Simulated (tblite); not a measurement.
C6H2N2O (charge -1 and doublet state).
InChI=1S/C6H2N2O/c1-2-3-4-6-7-5-8-9-6/h1,5H/q-1

Method: GFN2-xTB as coded in tblite; computed harmonic values from a numerical Hessian at the method's own geometry, unscaled. The method is semi-empirical: single wavenumbers can be off by several per cent or more. Open shells enter through the occupations alone, without spin polarisation, and single modes of such species can be off by tens of per cent.

Harmonic wavenumbers (cm⁻¹): 73.8, 82.2, 174.6, 179.2, 228.8, 277.5, 359.6, 446.0, 450.2, 467.1, 539.1, 612.6, 617.5, 855.3, 866.2, 896.6, 978.6, 1001.1, 1116.8, 1213.5, 1317.1, 1478.4, 1520.3, 2072.1, 2188.9, 3095.9, 3321.1.

A = 9845, B = 699.7, C = 653.6 MHz; mass 118.017 u (most abundant isotopes); point group C1, symmetry number 1; spin multiplicity 2.

What is the zero-point energy?

Half the sum of the wavenumbers: 13215 cm⁻¹ = 37.78 kcal/mol.

Give the ideal-gas entropy at 200 K and 1 bar in the rigid-rotor, harmonic-oscillator model (classical rotation).

Translation 38.25, rotation 27.47, vibration 13.89, spin (R ln 2) 1.38: S = 81.0 cal/(mol K).

And Cp and H(200 K) − H(0)?

Cp = 24.42 cal/(mol K), of which vibrations give 16.47 (their classical limit is 27 R = 53.7); H(200 K) − H(0) = 3.19 kcal/mol without the zero-point energy, 1.60 from vibrations.

What must be added to the electronic energy to get the Gibbs energy at 200 K and 1 bar?

ZPE + [H(200 K) − H(0)] − T·S = 37.78 + 3.19 − 16.20 = 24.77 kcal/mol.

Blend soft modes into free rotors: weight 1/[1 + (100 cm⁻¹/ν̃)⁴] for the oscillator and the rest for a rotor with moment μB/(μ + B), μ = h/(8π²ν), B = 10⁻⁴⁴ kg m². What vibrational entropy results?

13.29 cal/(mol K) in place of 13.89, which changes −T·S at 200 K by +0.12 kcal/mol.

Hindered rotation and anharmonicity are outside this model.

The GFN2-xTB harmonic vibrations run behind this (11 atoms in its input) needed 0.29 s (wall time) on one thread of Arm Neoverse V1. The host was shared with other jobs.
